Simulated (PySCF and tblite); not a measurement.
The numbers below are computed, except where a source is named.
**C₆H₉FSi, numbered as in [CH3:1][Si@@H:2]1[CH:3]=[CH:4][C:5]([CH2:6][F:7])=[CH:8]1: conformational analysis**

Conformers came from 60 starts (ETKDG and KDG, MMFF94s, GFN2-xTB); geometries are GFN2-xTB. Energies: CAM-B3LYP-D3(BJ)/pcSseg-1 (IEF-PCM, chloroform), with GFN2-xTB thermal terms (modes under about 100 cm⁻¹ blended into free rotors). Symmetry numbers and mirror images are counted. Conformers within 2.5 kcal/mol (GFN2-xTB free energy) were kept, 3 at most. GIAO shieldings: CAM-B3LYP/pcSseg-1 (IEF-PCM, chloroform). Shifts are against TMS (¹H), TMS (¹³C), TMS (²⁹Si) at the same level; of two unlike H on one atom, a is the less shielded. Run with PySCF (density fitting) and tblite.

Torsions listed: C4–C5–C6–F7. The 5-ring runs over atoms 2–3–4–5–8.

| conformer | shape | symmetry | E(GFN2) kcal/mol | E(DFT) kcal/mol | G(298.15 K) kcal/mol | weight % | dipole D |
| --- | --- | --- | --- | --- | --- | --- | --- |
| 1 | 5-ring flat; 180° | C1 | 0.00 | 0.00 | 0.00 | 53.7 | 2.15 |
| 2 | 5-ring flat; -47° | C1 | 0.72 | 0.45 | 0.44 | 25.6 | 2.05 |
| 3 | 5-ring flat; 49° | C1 | 0.73 | 0.55 | 0.56 | 20.7 | 2.71 |

Weights (%) against temperature:

| T (K) | 1 | 2 | 3 | S(mix) cal/mol/K |
| --- | --- | --- | --- | --- |
| 250 | 57.9 | 23.6 | 18.5 | 1.93 |
| 298.15 | 53.7 | 25.6 | 20.7 | 2.00 |
| 350 | 50.5 | 27.1 | 22.4 | 2.06 |

Averaged shifts at 298.15 K. ¹H: 7.14 (H4, 1H), 6.46 (H3, 1H), 6.06 (H8, 1H), 5.62 (H6a, 1H), 5.61 (H6b, 1H), 4.72 (H2, 1H), 0.38 (H1, 3H) ppm. ¹³C: 169.3 (C5), 156.0 (C4), 144.9 (C3), 132.9 (C8), 90.4 (C6), -6.5 (C1) ppm. ²⁹Si: -15.7 (Si2) ppm.

Coordinates of conformer 1 (Å):

```xyz
17

C    -2.700   -0.680    0.469
Si   -1.340    0.632    0.294
C    -0.541    0.700   -1.419
C     0.753    0.386   -1.315
C     1.236    0.065    0.028
C     2.680   -0.298    0.182
F     3.011   -0.574    1.485
C     0.328    0.122    1.011
H    -3.579   -0.403   -0.105
H    -2.364   -1.652    0.120
H    -3.001   -0.782    1.506
H    -1.783    1.953    0.756
H    -0.993    0.955   -2.364
H     1.446    0.353   -2.145
H     2.924   -1.196   -0.402
H     3.327    0.528   -0.141
H     0.589   -0.095    2.032
```

The minima are those of GFN2-xTB; planar forms about aryl–S or allylic bonds may be saddles in DFT. Unscaled ²⁹Si shifts at such levels can be off by tens of ppm; differences between conformers or isomers are more reliable. Shifts are unscaled: against experiment ¹³C can be off by 15 ppm or more and ¹H by 0.8 ppm.

Search and properties took 110 s on 1 thread of Arm Neoverse V2, on a host shared with other jobs (rough), launched as `OMP_NUM_THREADS=1 python ens_run.py task.json out`.
